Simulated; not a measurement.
Cartesian coordinates in Å:
```
Si -1.0185 -0.3927 -0.3471
C 0.5984 0.2311 0.2022
C 1.6733 0.6455 0.5693
Cl 3.1160 1.2014 1.0627
H -1.8534 0.7430 -0.8095
H -0.8235 -1.3520 -1.4618
H -1.6923 -1.0762 0.7842
```

Total charge 0; spin multiplicity 1.

**Question.** List the CAM-B3LYP/def2-TZVPP orbital energies in eV (the Gaussian-basis code of the program). (Estimate.)

**Answer.** Computed: Occupied: -2766.05, -1801.31, -280.53, -278.88, -260.76, -199.89, -199.63, -199.63, -145.88, -101.22, -101.19, -101.19, -27.32, -22.62, -17.89, -16.27, -13.02, -13.02, -12.98, -11.61, -11.61, -9.19, -9.19. Lowest empty: 0.98, 0.98, 1.56, 2.31, 2.62, 3.12, 3.12, 3.93.
